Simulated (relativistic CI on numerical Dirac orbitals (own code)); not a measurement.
Radial Dirac CI calculation of Ru22+.

Command:

```sh
python run_levels.py task.json out
```

Input:

```
atom Ru  Z=44  charge=22  electrons=22
nucleus A=102  rms_radius_fm=4.4809
hamiltonian dirac-coulomb  breit=on  qed=on  c_scale=1
orbitals kli  potential=per-configuration
slater_scale 1
correlation none
mixing on
grid step=0.0125 r_max=4.9
scf mixing=0.4 start=green max_iterations=71 tolerance=0.01 node_fill=0.05
configurations
  [Ar] 3d4
  [Ne] 3s2 3p5 3d5
end
```

Output:

```
SCF 1: [Ar] 3d4
 iter      energy (Ha)   residual   last orbital (Ha)
    1     -4202.508148   4.46e+00    -62.89026
    2     -4238.730164   2.47e+00    -50.68218
    3     -4253.959315   1.26e-01    -38.19393
    4     -4254.014154   8.36e-02    -38.71630
    5     -4254.029151   2.37e-03    -38.31630
SCF 2: [Ne] 3s2 3p5 3d5
 iter      energy (Ha)   residual   last orbital (Ha)
    1     -4194.892817   4.50e+00    -62.89026
    2     -4232.261251   2.48e+00    -50.55045
    3     -4247.858699   1.33e-01    -37.99591
    4     -4247.923951   8.70e-02    -38.54553
    5     -4247.940134   2.36e-03    -38.12469
orbital energies (Ha): 2s -147.7123  2p1/2 -139.0984  2p3/2 -134.2550  3s -48.1360  3p1/2 -44.8793  3p3/2 -43.8996  3d3/2 -38.5269  3d5/2 -38.3163
configuration averages (Ha): Dirac-Coulomb, Breit, QED
  3p6 3d4                      -4254.029151    2.754042    1.902982
  3p5 3d5                      -4247.940134    2.731488    1.901839
levels: no., configuration, term, J, E (cm-1), weight
   1 3p6 3d4                5D   0                0.0  0.75
   2 3p6 3d4                5D   1            14184.0  0.89
   3 3p6 3d4                5D   2            28257.9  0.94
   4 3p6 3d4                5D   3            40421.2  0.92
   5 3p6 3d4                5D   4            49900.6  0.81
   6 3p6 3d4                3P   0            86235.2  0.62
   7 3p6 3d4                3H   4            91459.8  0.62
   8 3p6 3d4                3H   5           111685.0  0.80
   9 3p6 3d4                3G   3           112451.4  0.61
  10 3p6 3d4                3P   1           116697.6  0.83
  11 3p6 3d4                3F   2           117575.5  0.80
  12 3p6 3d4                3H   6           119983.2  0.79
  13 3p6 3d4                3G   4           133822.8  0.40
  14 3p6 3d4                3G   4           143514.7  0.32
lowest total energy -4250.122639 Ha
end: converged
```

Against the reference input this run has: SCF tolerance 0.01. The reference run ends at -4250.122748 Ha with Breit and QED terms. The iteration limit was 71 against 150. This setting is bad on purpose; its numbers may not be properties of the ion.
